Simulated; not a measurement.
Program: an electronic-structure code.

Input file:

```yaml
crystal:
  periodic: [false, false, false]
  atoms:
    - { symbol: Al, position_ang: [0.062469, 0.076808, 0.898922] }
    - { symbol: F, position_ang: [0.231335, 1.585843, 1.55553] }
    - { symbol: O, position_ang: [1.426089, -0.402721, -0.166512] }
    - { symbol: Si, position_ang: [2.194644, -1.504044, -1.193521] }
    - { symbol: H, position_ang: [1.377623, -2.736624, -1.344975] }
    - { symbol: H, position_ang: [2.45369, -0.850171, -2.501543] }
    - { symbol: H, position_ang: [3.473765, -1.793585, -0.479673] }
    - { symbol: Cl, position_ang: [-0.82257, 0.066596, -1.130135] }
    - { symbol: F, position_ang: [-0.500845, -1.143601, 1.866806] }
magnetization:
  spin_polarized: true
  initial_magnetization: 1
basis:
  gaussian: { orbitals: def2-SVP }
hamiltonian:
  xc: pbe0
  dispersion: d4
neb:
  order_check: false
  images: 5
  f_tol: 0.05
  max_iterations: 8
  final_atoms:
    - { symbol: Al, position_ang: [0.05539946, 0.03204929, 0.89721395] }
    - { symbol: F, position_ang: [0.75453179, 1.53085023, 0.98675043] }
    - { symbol: O, position_ang: [1.08193304, -1.18284814, 0.05749349] }
    - { symbol: Si, position_ang: [2.19284358, -1.47865761, -1.18589256] }
    - { symbol: H, position_ang: [1.71423267, -2.62519588, -1.99922169] }
    - { symbol: H, position_ang: [2.38971546, -0.25833617, -2.01166355] }
    - { symbol: H, position_ang: [3.44015446, -1.83476172, -0.44673439] }
    - { symbol: Cl, position_ang: [-0.99659882, -0.32930284, -1.01805724] }
  initial_path: idpp
```

Run as:

```bash
$ dft run input.yaml --threads 4 --pin off --max-ram 5120MiB --backend cpu --events-out ev --progress --plain --runs-dir out
```

**Question.** What does the program answer?

**Answer.** The program refused the input.

```
Error: invalid value for `neb.final_atoms`: lists 8 atoms but crystal.atoms has 9 — the final endpoint must contain the same atoms in the same order
```

A run of the PBE0-D4/def2-SVP path search behind this (9 atoms in its input) lasted 0.03 s of wall time on 4 threads of Arm Neoverse V2. The host was shared, so the time is rough. The program was a development build.
